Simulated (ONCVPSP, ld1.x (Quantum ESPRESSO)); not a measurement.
**Pseudopotentials across the periodic table**

Generated with ld1.x 7.5 (TM, RRKJ, ultrasoft, PAW), atompaw 4.2 or ONCVPSP 4.0.1. The cutoff is in Ry: for ld1.x and atompaw files where the sum of valence levels is converged to 10 mRy in a Bessel basis, for ONCV files where the hardest occupied wave has 1 mHa per electron of residual kinetic energy. The error is the largest all-electron minus pseudo excitation energy over each file’s own test configurations (ionisations up to +4, promotions, holes and added fractions of an electron), all of which were solved. The labels leave out finer settings (local radius, basis sizes, second energies), which also bear on the numbers. Spin-polarised tests are not counted. The rows are a selection from randomly drawn settings: files with unsolved tests, undetermined cutoffs or missed reference levels are left out.

A true bound ghost makes a file unfit for plane-wave use even where its test errors are small: the radial tests pick states by their node count and pass the ghost by.

| element | potential | cutoff (Ry) | largest error (meV) | bound ghosts |
| --- | --- | --- | --- | --- |
| O | ONCV, PBE, scalar-relativistic, rc 0.90/1.70/1.50 (spd), local smoothed, core correction yes, reference 2s1.5 2p4.5, qcut 8.3/6.6/6.9, projectors 1/2/1 | 74 | +710 | none |
| Ar | ONCV, PW91, scalar-relativistic, rc 1.20/1.30 (sp), local s, core correction yes, reference 3s2 3p4, qcut 4.2/7.2, projectors 0/1 | 211 | +40 | none |
| Mo | ONCV, revPBE, scalar-relativistic, rc 1.95/2.25/2.55 (spd), local smoothed, core correction yes, reference 4s2 4p6 4d5 5s0.5 5p0.5, qcut 6.2/5.3/6.8, projectors 2/2/1 | 29 | -3.3 | none |
| W | ONCV, BLYP, scalar-relativistic, rc 1.60/1.40/2.60 (spd), local smoothed, core correction yes, reference 5s2 5p6 5d4 6s2, qcut 6.5/6.8/5.4, projectors 2/2/2 | 49 | -13 | none |
| U | ONCV, PBE, scalar-relativistic, rc 1.76/1.86/2.60/1.96 (spdf), local smoothed, core correction yes, reference 5f3 6s2 6p6 6d1, qcut 2.9/5.2/3.2/8.2, projectors 3/2/3/2 | 139 | -23 | s, p |
| Pu | ONCV, PBE, scalar-relativistic, rc 2.50/3.10/2.85/1.80 (spdf), local smoothed, core correction no, reference 5f6 6s2 6p6 7s1.5 7p0.5, qcut 4.8/4.2/3.1/11.5, projectors 2/2/2/2 | 87 | -8.4 | s, p |
| Fm | ONCV, LDA (Perdew-Wang 92), fully relativistic, rc 1.70/2.10/1.75/1.05 (spdf), local smoothed, core correction yes, reference 5f12 6s2 6p6 7s1, qcut 6.2/5.7/6.3/12.1, projectors 2/2/2/2 | 151 | -26 | s, p3/2, d5/2, p1/2, d3/2 |

Task: Fill in the row for At: ONCV, revPBE, scalar-relativistic, rc 1.20/1.35/1.55 (spd), local smoothed, core correction no, reference 5s2 5p6 5d10 6s2 6p5, qcut 8.1/8.1/8, projectors 2/2/1.

Result: cutoff 89 Ry, largest error -316 meV, bound ghosts: none.

Task: Fill in the row for Ir: PAW, PBE, non-relativistic, rc 2.60/4.60/1.85/4.25 (spdf), local smoothed, core correction yes, reference 5d7 6s2 6p0.

Result: cutoff 35 Ry, largest error -161 meV, bound ghosts: none.

Task: Fill in the row for W: ONCV, PBEsol, scalar-relativistic, rc 1.85/1.55/2.30 (spd), local smoothed, core correction no, reference 5s2 5p6 5d4 6s2, qcut 8.2/10.4/5.8, projectors 3/3/2.

Result: cutoff 63 Ry, largest error -12 meV, bound ghosts: none.

Timing: 10 timed runs behind this needed 1.6 to 7.8 s of wall time each (median 4.6 s), on one thread (processor not recorded).
